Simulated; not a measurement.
Consider the cleavage of the B–Si bond: `B[SiH](C)CF` + `C[SiH2]N[SiH3]` → `BN([SiH3])[SiH2]C` + `C[SiH2]CF`.

Computed with an electronic-structure code on PBE0-D4/def2-TZVP structures; ΔE is electronic, products minus reactants. CBS: MP2 limit from def2 TZ/QZ plus the TZ coupled-cluster correction, frozen cores. DFT in def2-TZVPP. HSE06 is defined as in plane-wave codes. One conformer a species, not always the lowest.

```csv
level,ΔE (kcal/mol),difference from CCSD(T)/CBS
LDA (SPW92),-38.7,-1.8
revPBE-D4,-35.7,1.2
HSE06-D4,-35.9,1.0
ωB97X-V,-36.1,0.8
PBE,-35.2,1.7
r2SCAN,-36.5,0.4
PBE0,-35.3,1.6
r2SCANh,-36.6,0.3
BHLYP,-36.5,0.4
CAM-B3LYP,-37.0,-0.1
LC-ωPBE,-35.3,1.6
MP2/def2-SVP,-41.9,-5.0
MP2/def2-TZVPP,-38.9,-2.0
CCSD/def2-TZVPP,-36.6,0.3
SCS-MP2/def2-QZVPP,-38.0,-1.1
HF/CBS(def2),-35.6,1.3
CCSD(T)/CBS,-36.9,0
```

Largest T1 diagnostic among the species: 0.012.

The D4 term adds −1.1 kcal/mol with B3LYP and −0.6 kcal/mol with PBE0; it sums over pairs of atoms, weighted by their polarisabilities, and B3LYP, whose exchange is more repulsive, gets the larger term. From BLYP to BHLYP (50 % exact exchange), in def2-TZVPP and without D4, ΔE moves by −0.7 kcal/mol. At CCSD(T), def2-SVP lies −3.7 kcal/mol from the extrapolated value and def2-TZVPP −0.4 kcal/mol.

B3LYP here is the variant with VWN-RPA as its local correlation; programs differ in this.

CCSD(T)/CBS has its own doubt, a few kJ/mol and more with outer-core shells, so smaller differences from it don't rank the levels.

Wall times of runs on species here (11 to 15 atoms): revPBE-D4/def2-TZVPP single point (4 runs), 1.4 to 3.5 s each on 2 to 4 threads, plus one NVIDIA H100 GPU for one of the runs; CCSD(T)/def2-TZVPP single point (4 runs), 5.5 s to 8.8 min each on 2 to 4 threads, plus one NVIDIA H100 GPU for one of the runs. They ran on various AMD EPYC, Arm Neoverse and Intel Xeon processors (where recorded). Some hosts and some GPUs were shared, and the program was a development build.
